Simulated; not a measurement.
Computed with an electronic-structure code on PBE0-D4/def2-TZVP structures; ΔE is electronic, products minus reactants. CBS: MP2 limit from def2 TZ/QZ plus the TZ coupled-cluster correction, frozen cores. This one scheme is used for every species. Functionals use def2-TZVPP. B3LYP here is the variant with VWN-RPA as its local correlation; programs differ in this. Each species was taken in one conformer, which may not be the lowest.

Reaction (formal exchange of groups at the Si–N bond): `N[Si](N)(O)F` + ethane → `CC[Si](N)(O)F` + NH₃

```
             level  ΔE (kJ/mol)  difference from CCSD(T)/CBS
            PBE-D4         66.8                         -7.5
         r2SCAN-D4         75.5                          1.2
           PBE0-D4         71.4                         -2.9
          B3LYP-D4         75.7                          1.4
           ωB97X-V         74.5                          0.2
           ωB97M-V         74.3                          0.0
            B2PLYP         79.8                          5.5
               PBE         70.5                         -3.8
              PBE0         74.9                          0.6
     HF/def2-TZVPP         92.6                         18.3
    MP2/def2-TZVPP         75.2                          0.9
SCS-MP2/def2-TZVPP         77.8                          3.5
   CCSD/def2-TZVPP         76.9                          2.6
     HF/def2-QZVPP         93.2                         18.9
SCS-MP2/def2-QZVPP         78.2                          3.9
    CCSD/CBS(def2)         77.1                          2.8
       CCSD(T)/CBS         74.3                            0
```

Largest T1 diagnostic among the species: 0.010.

From PBE to PBE0 (25 % exact exchange), in def2-TZVPP and without D4, ΔE moves by +4.4 kJ/mol. The D4 term adds −5.6 kJ/mol with B3LYP and −3.5 kJ/mol with PBE0; it sums over pairs of atoms, weighted by their polarisabilities, and B3LYP, whose exchange is more repulsive, gets the larger term. In def2-TZVPP, CCSD(T) changes the Hartree–Fock value by −18.5 kJ/mol (the triples alone add −2.8 kJ/mol) and MP2 changes it by −17.4 kJ/mol.

CCSD(T)/CBS has its own doubt, a few kJ/mol and more with outer-core shells, so smaller differences from it don't rank the levels.

Wall-clock times of runs on species here (4 to 14 atoms): PBE0-D4/def2-TZVPP single point (4 runs), 0.46 to 18 s each on 2 to 4 threads, plus one NVIDIA H100 GPU for one of the runs; r2SCAN-D4/def2-TZVPP single point (4 runs), 1.1 to 13 s each on 2 to 4 threads, plus one NVIDIA H100 GPU for one of the runs; CCSD(T)/def2-TZVPP single point (4 runs), 1.6 s to 2.1 min each on 2 to 4 threads, plus one NVIDIA H100 GPU for one of the runs; CCSD(T)/def2-QZVPP single point (2 runs), 10 s to 4.8 min each on 2 threads. They ran on AMD EPYC 7R13 or Arm Neoverse V1 (where recorded). Some hosts and some GPUs were shared, and the program was a development build.
